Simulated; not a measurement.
Reaction (cleavage of the Si–Ge bond): `[SiH3][Ge]([Cl])([Cl])[Cl]` + `O[SiH](O)[SiH3]` → `O[SiH]([SiH3])O[SiH3]` + `[Cl][GeH]([Cl])[Cl]`

Calculated with an electronic-structure code (gas phase, PBE0-D4/def2-TZVP geometries, no zero-point term in ΔE). CBS: MP2 limit from def2 TZ/QZ plus the TZ coupled-cluster correction, frozen cores. This one scheme is used for every species. Functionals use def2-TZVPP. B3LYP here is the variant with VWN-RPA as its local correlation; programs differ in this. For Ge outer-core shells are correlated without core-valence functions, which leaves a few kJ/mol of doubt a bond. Scalar relativity is left out up to krypton. Each species was taken in one conformer, which may not be the lowest.

```
             level  ΔE (kJ/mol)
          B3LYP-D4        -68.4
           ωB97X-V        -72.0
              BLYP        -61.2
CCSD(T)/def2-TZVPP        -73.1
```

**Question.** What does CCSD(T)/CBS give? (An estimate is asked.)

**Answer.** The calculation gave: -71.4 kJ/mol. The listed levels differ from it by 3.0, -0.6, 10.2, -1.7 kJ/mol.

**Question.** What do rigid-rotor, harmonic-oscillator terms from PBE0-D4/def2-TZVP frequencies (298.15 K, 1 bar) make of the CCSD(T)/CBS value? (Best estimate.)

**Answer.** The program gave: ΔZPE = -2.8 kJ/mol, ΔH = -75.7 kJ/mol, ΔS = 9 J/(mol·K), ΔG = -78.4 kJ/mol. Modes under 50 cm⁻¹ make the entropy rough.

Largest T1 diagnostic among the species: 0.013.

In def2-TZVPP, CCSD(T) changes the Hartree–Fock value by +25.5 kJ/mol (the triples alone add +3.7 kJ/mol) and MP2 by +23.4 kJ/mol. Leaving LDA and LC-ωPBE aside and taking each functional with its dispersion term where it has one, the values, not all of them listed here, spread over 32.2 kJ/mol, from BHLYP-D4 to PBE-D4. LDA lies −4.6 kJ/mol from PBE without D4.

Wall times of runs on species here (5 to 13 atoms): PBE-D4/def2-TZVPP single point (4 runs), 2.7 to 7.5 s each on 2 to 4 threads; BHLYP-D4/def2-TZVPP single point (4 runs), 4 to 9 s each on 2 to 4 threads; wB97X-V/def2-TZVPP single point (4 runs), 9.5 to 17 s each on 2 to 4 threads; PBE0-D4/def2-TZVP vibrational analysis (4 runs), 72 s to 3 min each on 2 to 4 threads, plus one NVIDIA H100 GPU for 2 of the runs. The processor was AMD EPYC 7R13 (where recorded). Some hosts and some GPUs were shared, so the times are rough. The program was a development build.
